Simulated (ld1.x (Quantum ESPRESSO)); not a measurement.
## boron: PAW pseudisation with PW91, scalar-relativistic reference atom.

```json
{
  "Element": "boron",
  "Generator": "ld1.x (Quantum ESPRESSO) 7.5",
  "Type": "PAW",
  "Functional": "PW91",
  "Relativity": "scalar-relativistic",
  "Frozen core": "[He]",
  "Valence charge": "3",
  "Reference configuration": "2s2 2p1",
  "Partial waves": "2s (bound): rcut 0.95, rcutus 1.20 bohr; 2s channel at -0.2 Ry: rcut 0.95, rcutus 1.20 bohr; 2p (bound): rcut 1.85, rcutus 2.50 bohr; 2p channel at 4.1 Ry: rcut 1.85, rcutus 2.50 bohr",
  "Local potential": "all-electron potential smoothed inside 0.95 bohr (lloc = -1)",
  "Core correction": "Bessel-smoothed model core, default radius (core density twice the valence density)",
  "Augmentation charge": "GAUSS, radius 0.70 bohr"
}
```

All-electron outer shells of the reference configuration (PW91, scalar-relativistic, ld1.x):

```json
{"shell": "1s", "level (eV)": "-180.88", "outermost node (bohr)": "–", "outermost maximum (bohr)": "0.21"}
{"shell": "2s", "level (eV)": "-9.49", "outermost node (bohr)": "0.46", "outermost maximum (bohr)": "1.52"}
{"shell": "2p", "level (eV)": "-3.65", "outermost node (bohr)": "–", "outermost maximum (bohr)": "1.57"}
```

Task: Does the generator finish with these settings?

Result: Yes, a potential is produced and its reference levels are reproduced.

Task: Estimate the cutoffs (Ry, on a coarse ladder) from which the occupation-weighted sum of valence levels, in a spherical-Bessel basis at the reference potential, stays within 10 and 1 mRy of its value at 400 Ry.

Result: 18 Ry and 30 Ry.

Task: Does the potential have ghost states?

Result: No extra level below or beside the all-electron valence levels (s, p, d, f tested).

Task: Is the overlap operator S = 1 + Σ q|β⟩⟨β| positive definite (Bessel basis up to 400 Ry)?

Result: Yes: its lowest eigenvalue is 0.58 (s channel).

Task: Which valence shell sets the plane-wave cutoff?

Result: 2s: its level needs 25 Ry to come within 1 mRy, against 12 Ry for 2p.

Test run stopped at test 1 of 7 (negative rho).

Timing: the run behind this needed 0.57 s on one thread (processor not recorded).
